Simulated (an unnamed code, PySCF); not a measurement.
System: InF, net charge 0, triplet state. 
Geometry from a B3LYP-D3(BJ)/def2-TZVP (unnamed code) optimisation:
SMILES: [F][In]
```xyz
2

In     0.0000     0.0000    -0.3080
F      0.0000     0.0000     1.6767
```
Charge 0, spin multiplicity 3.

Wanted: vertical singlet-triplet gap (E(singlet) - E(triplet); the singlet, taken as one closed-shell determinant, is the ground state, and the triplet is an excited state; each state is the SCF solution reached for its spin), in kJ/mol. Cores are frozen in MP2, double hybrids, RPA and coupled cluster. Open shells: UHF or UKS. Spin-orbit coupling is left out. The frozen core is the preceding noble-gas configuration, with the filled d and f shells of earlier blocks. Past Kr the def2 sets carry scalar-relativistic core potentials. CBS(X,Y): correlation extrapolated as X^-3; Hartree-Fock from the larger set. The bracket is a focal-point correction in the basis named.

| level | program | vertical singlet-triplet gap (kJ/mol) | minus last row |
|---|---|---|---|
| HF/def2-SVPD | unnamed code | -271.8 | 64.2 |
| HF/def2-TZVPPD | unnamed code | -268.0 | 68.0 |
| M06-2X/def2-TZVPD | PySCF | -352.6 | -16.6 |
| wB97X-V/def2-TZVPD | unnamed code | -372.1 | -36.1 |
| B2PLYP/def2-TZVPD | unnamed code | -364.5 | -28.5 |
| MP2/def2-QZVPPD | unnamed code | -322.4 | 13.6 |
| RI-MP2/def2-TZVPPD | unnamed code | -320.2 | 15.8 |
| RI-MP2/def2-QZVPPD | unnamed code | -322.4 | 13.6 |
| CCSD/def2-SVPD | unnamed code | -335.1 | 0.9 |
| CCSD/def2-TZVPPD | unnamed code | -333.7 | 2.3 |
| CCSD(T)/def2-TZVPPD | unnamed code | -334.2 | 1.8 |
| CCSD(T)/def2-QZVPPD | unnamed code | -334.9 | 1.1 |
| RI-MP2/CBS(def2-TZVPPD,def2-QZVPPD)+[CCSD(T)-MP2]/def2-TZVPPD | unnamed code | -338.5 | -2.5 |
| RI-MP2/CBS(def2-TZVPPD,def2-QZVPPD)+[CCSD(T)-MP2]/def2-QZVPPD | unnamed code | -337.1 | -1.1 |
| CCSD(T)/CBS(def2-TZVPPD,def2-QZVPPD) | unnamed code | -336.0 | 0.0 |
